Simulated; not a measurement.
Relaxation of a periodic cell of 20 atoms, B9HN10 (surface hBN monolayer, adsorbate NH), to a largest force component of 0.03 eV/Å in at most 60 steps.

Method: DFT PBE-D3(BJ), scalar-relativistic, plane waves, PAW. Settings: cutoff 420 eV, k mesh 2x2x1, fermi-dirac smearing 0.02 eV, no spin polarisation.

```xyz
20
Lattice="7.5300 0.0000 0.0000 -3.7650 6.5212 0.0000 0.0000 0.0000 12.0000" Properties=species:S:1:pos:R:3
B 0.000 0.000 1.000
N 1.255 0.725 1.000
B -1.255 2.174 1.000
N 0.000 2.898 1.000
B -2.510 4.347 1.000
N -1.255 5.072 1.000
B 2.510 0.000 1.000
N 3.765 0.725 1.000
B 1.255 2.174 1.000
N 2.510 2.898 1.000
B 0.000 4.347 1.000
N 1.255 5.072 1.000
B 5.020 0.000 1.000
N 6.275 0.725 1.000
B 3.765 2.174 1.000
N 5.020 2.898 1.000
B 2.510 4.347 1.000
N 3.765 5.072 1.000
N 1.257 2.508 2.550
H 1.256 2.608 3.580
```

Task: Where does it end, and by what steps?

Result: It converged. Limits of this set-up: coarse k mesh, slab without dipole correction. After 17 steps the energy has fallen by 3.482 eV; H20 moved furthest, 1.45 Å. Joined: N10–N19.

```csv
step,energy less start (eV),largest force component (eV/Å),accepted
0,0.0000,3.925,yes
1,-1.0924,2.000,yes
2,-1.3888,0.977,yes
3,-1.6069,1.797,yes
4,-1.7716,2.025,yes
5,-1.8200,1.047,yes
6,-1.9715,0.811,yes
7,-2.0840,0.919,yes
8,-2.3294,1.273,yes
9,-2.6736,1.568,yes
10,-2.9906,1.552,yes
11,-3.4141,0.614,yes
12,-3.4142,1.019,yes
13,-3.4752,0.279,yes
14,-3.4794,0.153,yes
15,-3.4816,0.034,yes
16,-3.4818,0.065,yes
17,-3.4821,0.019,yes
```

```xyz
20
Lattice="7.5300 0.0000 0.0000 -3.7650 6.5212 0.0000 0.0000 0.0000 12.0000" Properties=species:S:1:pos:R:3
B -0.093 0.033 0.968
N 1.150 0.729 1.064
B -1.344 2.201 0.949
N -0.120 2.927 1.034
B -2.606 4.375 0.909
N -1.356 5.095 0.926
B 2.393 0.022 1.006
N 3.664 0.750 1.035
B 1.105 2.173 1.417
N 2.464 2.955 1.245
B -0.106 4.357 0.999
N 1.156 5.097 1.019
B 4.924 0.025 0.998
N 6.172 0.748 0.979
B 3.711 2.183 1.027
N 4.924 2.922 0.890
B 2.420 4.424 1.047
N 3.667 5.103 0.912
N 1.831 2.684 2.650
H 2.442 1.962 3.054
```

Time of the run: 2.2 min on 1 thread of Arm Neoverse V1 (shared host), peak memory 0.67 GiB.
